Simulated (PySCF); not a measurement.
## A parent and its derivatives

The calculation used TDDFT wB97X-D/def2-SVPD, vertical, gas phase, core orbitals frozen in the response (PySCF). Geometries: PBE0-D3(BJ)/def2-SVP; one conformer of each isolated species. Triplets are in the Tamm–Dancoff approximation. 'Strongest' means the level of largest summed f among the lowest 15 singlets; it needn't be the same kind of state in each. Relativistic effects are left out although some hold elements past zinc.

Parent: Cu(CO)Cl (`[O+]#[C-]->[Cu][Cl]`), with lowest singlet excitation energy 4.41 eV, HOMO–LUMO gap 8.72 eV, lowest triplet energy 4.18 eV, energy of the strongest computed level 5.36 eV, S1–T1 gap 0.23 eV, oscillator strength of the strongest level 0.21. Its spectrum: 281 nm (f 0.000); 276 nm (f 0.000 summed over 2 states); 273 nm (f 0.049 summed over 2 states); 241 nm (f 0.000 summed over 2 states); 232 nm (f 0.050).

Shifts from the parent:

| change | SMILES | Δ S1 (eV) | Δ gap (eV) | Δ T1 (eV) | Δ strongest (eV) | Δ S1−T1 (eV) | Δ f (strongest) |
| --- | --- | --- | --- | --- | --- | --- | --- |
| anion: Cl to SeMe | C[Se][Cu]<-[C-]#[O+] | -1.64 | -2.12 | -1.46 | -2.05 | -0.18 | -0.09 |
| anion: Cl to N(SiH3)2 | [O+]#[C-]->[Cu][N]([SiH3])[SiH3] | -0.78 | -1.11 | -0.72 | -1.29 | -0.06 | -0.09 |
| anion: Cl to vinyl | C=[CH][Cu]<-[C-]#[O+] | -0.93 | -0.85 | -0.92 | -0.98 | -0.01 | -0.12 |
| anion: Cl to OMe | C[O][Cu]<-[C-]#[O+] | -0.92 | -0.99 | -0.89 | -0.27 | -0.02 | -0.03 |
| anion: Cl to Ph | [O+]#[C-]->[Cu][c]1ccccc1 | -0.92 | -1.16 | -0.90 | -1.08 | -0.02 | -0.06 |

Problem. Predict the same shifts for this change: anion: Cl to CF3 (`[O+]#[C-]->[Cu][C](F)(F)F`).

Solution. Δ lowest singlet excitation energy -0.73 eV, Δ HOMO–LUMO gap -0.65 eV, Δ lowest triplet energy -0.72 eV, Δ energy of the strongest computed level +1.88 eV, Δ S1–T1 gap -0.01 eV, Δ oscillator strength of the strongest level +0.12. Spectrum: 3.68 eV (f 0.049 summed over 2 states); 4.90 eV (f 0.000 summed over 2 states); 5.02 eV (f 0.000); 5.08 eV (f 0.008 summed over 2 states); 5.14 eV (f 0.000 summed over 2 states). S1 falls most with anion: Cl to SeMe (-1.64 eV); all changes lower it. S1 is simply the lowest singlet of each species and needn't be the same kind of state throughout. Over these 6 changes the shifts of S1 and of the HOMO–LUMO gap correlate with r = 0.94.

Lowest levels of each derivative:
- `C[Se][Cu]<-[C-]#[O+]`: 2.77 eV (f 0.000); 3.31 eV (f 0.114); 3.81 eV (f 0.021)
- `[O+]#[C-]->[Cu][N]([SiH3])[SiH3]`: 3.63 eV (f 0.000); 4.06 eV (f 0.116); 4.15 eV (f 0.023)
- `C=[CH][Cu]<-[C-]#[O+]`: 3.48 eV (f 0.019); 3.50 eV (f 0.018); 4.12 eV (f 0.000)
- `C[O][Cu]<-[C-]#[O+]`: 3.49 eV (f 0.000); 3.66 eV (f 0.008); 3.70 eV (f 0.007)
- `[O+]#[C-]->[Cu][c]1ccccc1`: 3.49 eV (f 0.014); 3.50 eV (f 0.019); 4.08 eV (f 0.000)
- `[O+]#[C-]->[Cu][C](F)(F)F`: 3.68 eV (f 0.049 summed over 2 states); 4.90 eV (f 0.000 summed over 2 states); 5.02 eV (f 0.000)

Cost: 7 timed runs behind this (TDDFT wB97X-D/def2-SVPD; inputs of 4 to 14 atoms) took 6.8 s to 2.5 min of wall time each (median 62 s), on one thread of various Arm Neoverse and Intel Xeon processors (where recorded). Some hosts were shared with other jobs, which can slow a run.
